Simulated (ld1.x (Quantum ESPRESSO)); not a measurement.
## francium: excitation energies, all-electron against TM

* Element: francium (Fr)
* Generator: ld1.x (Quantum ESPRESSO) 7.5
* Type: norm-conserving Troullier–Martins (Kleinman–Bylander form)
* Functional: PBEsol
* Relativity: fully relativistic
* Frozen core: [Xe] 4f14 5d10
* Valence charge: 9
* Reference configuration: 6s2 6p6 6d0 7s0.5 7p0 (charge +0.5)
* Partial waves: 6s (bound): rc 2.40 bohr; 6d (bound, empty): rc 4.20 bohr; 6p (bound): rc 2.00 bohr
* Local potential: the p channel
* Core correction: a·sin(br)/r model core inside 1.10 bohr

Open shells are filled in proportion to 2j + 1 (rel_dist='average').

Occupied shells without a wave of their own: 7s. They enter only through the test configuration that unscreens the potential, and ld1.x also counts them in the model core charge.

Energies are relative to the spin-unpolarised reference configuration 6s2 6p6 6d0 7s0.5 7p0; without spin polarisation the order of configurations can differ from experiment. Not all tests gave a result: 1 of 7 tests not solved or not reliable. Left out of the table: 6s2 6p6 6d0 7s0 7p1 (solver errors, printed error -1.2 eV). The p channel is local and has no spin–orbit splitting in the pseudo-atom.

ld1.x takes every shell without a wave as core, so the model core holds the 7s electrons as well and exchange and correlation see them twice. This cancels in the reference configuration, but the file is broken for other ones, and its errors say nothing about a proper core correction.

```tsv
valence configuration	charge	ΔE all-electron (eV)	error AE − PS (meV)
6s2 6p6 6d0 7s1 7p0	0	-1.522	+13
6s2 6p6 6d0 7s0 7p0	+1	2.449	-84
6s2 6p5 6d0 7s1 7p0	+1	15.128	+332
6s1 6p6 6d0 7s1 7p0	+1	31.667	+44
6s2 6p6 6d1 7s0 7p0	0	0.398	-70
6s2 6p6 6d0.5 7s0.5 7p0	0	-0.552	-21
```

These tests converged, but a pseudo level misses the all-electron one widely, so the file describes the atom poorly there or has found another state: 6s2 6p6 6d0 7s1 7p0: 6p by 3.4 eV; 6s2 6p6 6d0 7s0 7p0: 6p by 3.2 eV; 6s2 6p5 6d0 7s1 7p0: 6p by 3.6 eV; 6s1 6p6 6d0 7s1 7p0: 6p by 3.7 eV; 6s2 6p6 6d1 7s0 7p0: 6p by 3.3 eV; 6s2 6p6 6d0.5 7s0.5 7p0: 6p by 3.3 eV.

A Bessel basis up to 400 Ry misses an occupied level by 5.18 Ry, so cutoffs and ghosts were not judged. The potential misses its own reference levels by up to 3.3 eV, so it is not fit for use.

The calculation behind this took 2.7 s on one thread (processor not recorded).
